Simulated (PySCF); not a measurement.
C2H4FNOSi, SMILES O=C=N[SiH2]CF. Atoms are numbered in the order given.

```xyz
10

O      2.8807    -1.2033    -0.4424
C      1.9481    -0.5599    -0.1461
N      0.9978     0.0993     0.1708
Si    -0.4157     1.0317     0.4817
C     -1.9451    -0.0817     0.3470
F     -2.0734    -0.5455    -0.9564
H     -0.3409     1.5845     1.8622
H     -0.5018     2.1276    -0.5176
H     -1.8677    -0.9451     1.0330
H     -2.8573     0.4794     0.6251
```
Charge 0, spin multiplicity 1.

Geometry: B3LYP-D3(BJ)/def2-SVP. This is a generated structure with no PubChem entry under its InChIKey; it may be hypothetical. The values are those of a single conformer.

Two levels are set side by side: PBE/pcSseg-1 (PySCF) and PBE0/pcSseg-1 (PySCF). GIAO shifts against CFCl3 (¹⁹F), H2O (¹⁷O), NH3 (¹⁵N), TMS (²⁹Si), TMS (¹H), TMS (¹³C) at the same level; non-relativistic, no solvent, atoms listed together averaged. Differences are taken from unrounded values.

```
quantity                 PBE
--------------------  ------
δ(¹⁷O) of O1 (ppm)     152.4
δ(¹³C) of C2 (ppm)     125.0
δ(¹⁵N) of N3 (ppm)      40.1
δ(²⁹Si) of Si4 (ppm)   -52.5
δ(¹³C) of C5 (ppm)      84.4
δ(¹⁹F) of F6 (ppm)    -318.4
```

Problem. These are the PBE values. What does PBE0 give? (The exact figures need the calculation; the answer reports its results.)

Solution. 
```csv
quantity,PBE0,PBE minus PBE0
δ(¹⁷O) of O1 (ppm),146.1,6.3
δ(¹³C) of C2 (ppm),130.2,-5.2
δ(¹⁵N) of N3 (ppm),36.4,3.7
δ(²⁹Si) of Si4 (ppm),-47.8,-4.7
δ(¹³C) of C5 (ppm),80.9,3.5
δ(¹⁹F) of F6 (ppm),-300.2,-18.2
```

Rough cost on one machine, each run with all the roots and properties that it gave: PBE0 against PBE within a factor of 2.
